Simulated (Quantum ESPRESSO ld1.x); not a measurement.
Results of a calculation; reference values are marked as such.
Am20+, configuration [Xe] 4f14 5d7 (the NIST ground configuration).

Level of theory: scalar-relativistic Kohn-Sham, LDA (Slater exchange, VWN5 correlation), spin-polarised, spherical densities, point nucleus; open shells are filled with parallel spins first (ld1.x of Quantum ESPRESSO 7.5).

Energy parts (Ry):
| part | energy |
|---|---|
| total | -60484.154 |
| kinetic | 72313.473 |
| electron-nucleus | -151795.746 |
| Hartree | 19935.152 |
| exchange-correlation | -937.033 |

Orbitals (lengths in bohr, moments of r in powers of bohr; r(max) is where P^2 peaks):
| orbital | occ. | eigenvalue (Ry) | <r^4> | <r> | r(max) |
|---|---|---|---|---|---|
| 1s up | 1 | -9261.54 | 1.642e-07 | 0.01299 | 0.0076 |
| 1s down | 1 | -9261.53 | 1.642e-07 | 0.01299 | 0.0076 |
| 2s up | 1 | -1779.41 | 0.00002214 | 0.05454 | 0.046 |
| 2s down | 1 | -1779.35 | 0.00002214 | 0.05454 | 0.046 |
| 2p up | 3 | -1465.86 | 0.00002090 | 0.05133 | 0.040 |
| 2p down | 3 | -1465.80 | 0.00002090 | 0.05133 | 0.040 |
| 3s up | 1 | -477.682 | 0.0007795 | 0.1408 | 0.130 |
| 3s down | 1 | -477.648 | 0.0007794 | 0.1408 | 0.130 |
| 3p up | 3 | -391.383 | 0.0009545 | 0.1459 | 0.134 |
| 3p down | 3 | -391.348 | 0.0009544 | 0.1459 | 0.134 |
| 3d up | 5 | -320.556 | 0.0007390 | 0.1329 | 0.110 |
| 3d down | 5 | -320.508 | 0.0007390 | 0.1329 | 0.110 |
| 4s up | 1 | -147.083 | 0.01538 | 0.3034 | 0.289 |
| 4s down | 1 | -147.024 | 0.01537 | 0.3033 | 0.289 |
| 4p up | 3 | -118.864 | 0.02166 | 0.3281 | 0.310 |
| 4p down | 3 | -118.804 | 0.02163 | 0.3280 | 0.310 |
| 4d up | 5 | -91.9139 | 0.02665 | 0.3391 | 0.313 |
| 4d down | 5 | -91.8454 | 0.02658 | 0.3390 | 0.313 |
| 4f up | 7 | -63.8655 | 0.02810 | 0.3306 | 0.269 |
| 4f down | 7 | -63.7945 | 0.02794 | 0.3303 | 0.269 |
| 5s up | 1 | -56.1739 | 0.2368 | 0.6102 | 0.589 |
| 5s down | 1 | -55.9335 | 0.2359 | 0.6094 | 0.589 |
| 5p up | 3 | -46.8179 | 0.3605 | 0.6761 | 0.653 |
| 5p down | 3 | -46.5511 | 0.3601 | 0.6756 | 0.648 |
| 5d up | 5 | -37.1461 | 0.5622 | 0.7499 | 0.713 |
| 5d down | 2 | -36.8727 | 0.5644 | 0.7502 | 0.713 |

The highest occupied level is 5d down at -501.68 eV. Summed over all electrons, <r^2> = 12.78 bohr^2, which gives a Langevin (diamagnetic) susceptibility term of -10.1 x 10^-6 cm^3/mol. For comparison, the ionisation energy in NIST's Atomic Spectra Database is 511 eV (theoretical). In exact Kohn-Sham theory the highest level is minus the ionisation energy; the functional's error, spin-orbit coupling or QED terms that a run lacks, the filling of open shells and the uncertainty of a tabulated value can all part the two. Spin moment in Bohr magnetons: 3. The density falls to 0.001 e/bohr^3 at r = 1.75 bohr.

Beside tabulated values, note that scalar-relativistic runs lack spin-orbit coupling.

Time and hardware: the calculation behind this took 0.97 s on one thread (processor not recorded).
